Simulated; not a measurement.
Correlation energies from several functionals, in hartree. Species: Be3+ 1s1; Rn [Rn]; He [He]. Calculated with a radial shooting solver on a logarithmic mesh with Libxc functionals: non-relativistic Kohn-Sham, exchange-only PBE, spin-polarised, spherical densities, point nucleus. Every spin shell is full or empty, so the densities are truly spherical. Functionals are evaluated on that one density, not self-consistently.

functional,Be3+,Rn,He
PW92,-0.037691,-8.9884,-0.11146
VWN5,-0.037623,-9.0239,-0.11184
PZ,-0.037851,-8.9988,-0.11128
LYP,0,-4.6668,-0.043645
AM05,-0.032903,-8.4779,-0.096902
TPSS,0,-5.3176,-0.042051
revTPSS,0,-5.3633,-0.045168
SCAN,0,-5.3434,-0.037627
r2SCAN,0,-5.3636,-0.037627
B95,0,-6.6030,-0.041450
Tao-Mo,0,-5.2005,-0.028394

Time and hardware: 3 timed runs behind this needed 0.06 to 0.32 s of wall time each, on one thread (processor not recorded).
